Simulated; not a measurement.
`C[SiH2][SiH](O)F` + CH₄ → `C[SiH2][SiH](C)F` + H₂O at 298.15 K and 1 bar (formal exchange of groups at the Si–O bond).

Isolated molecules relaxed with PBE0-D4/def2-TZVP; ΔE leaves out vibrations. CBS: MP2 limit from def2 TZ/QZ plus the TZ coupled-cluster correction, frozen cores. This one scheme is used for every species. One conformer a species, not always the lowest.

```csv
species,CCSD(T)/CBS energy (Eh),H − E (kJ/mol),S (J/(mol·K))
`C[SiH2][SiH](O)F`,-795.51430,235.1,379.1
CH₄,-40.46206,127.4,186.2
`C[SiH2][SiH](C)F`,-759.55623,294.8,389.2
H₂O,-76.37941,66.4,188.7
```

H − E and S are ideal-gas, rigid-rotor, harmonic terms from PBE0-D4/def2-TZVP, for one conformer and one mirror image of each species. 1 Eh = 2625.50 kJ/mol, R = 8.31446 J/(mol·K).

By hand: ΔE, ΔH, ΔS and ΔG.

ΔE = (-759.55623) + (-76.37941) − (-795.51430) − (-40.46206) = 0.04072 Eh = 106.9 kJ/mol. Δ(H − E) = 294.8 + 66.4 − 235.1 − 127.4 = -1.3, so ΔH = 105.6 kJ/mol. ΔS = 389.2 + 188.7 − 379.1 − 186.2 = 12.6 J/(mol·K). ΔG = 105.6 − 298.15 × (12.6)/1000 = 101.8 kJ/mol.

By hand: the equilibrium constant, and the temperature at which ΔG would vanish if ΔH and ΔS stayed fixed.

log₁₀ K = −ΔG/(RT ln 10) = -17.8. ΔG = 0 at ΔH/ΔS = 8381 K, far beyond where these terms or the molecules hold.

The number of gas molecules stays the same, so ΔS is small and ΔH decides. A doubt of 5 kJ/mol in ΔE shifts log₁₀ K by 0.9 here. Other conformers and mirror images would add mixing entropy, several J/(mol·K) or more a flexible species. Modes under 60 cm⁻¹, often nearly free rotors, make the harmonic entropy too high. These are equilibria of isolated gas molecules and say nothing of rates. Largest T1 diagnostic: 0.012 (customary marks: 0.02 for closed shells, 0.045 for open ones).

Wall-clock times of runs on species here (3 to 14 atoms): PBE0-D4/def2-TZVP relaxation (4 runs), 0.8 to 51 s each; PBE0-D4/def2-TZVP vibrational analysis (4 runs), 0.8 s to 4.6 min each. They ran on 2 to 4 threads of AMD EPYC 9R45 or Arm Neoverse N1 (where recorded). Some hosts were shared, so the times are rough. The program was a development build.
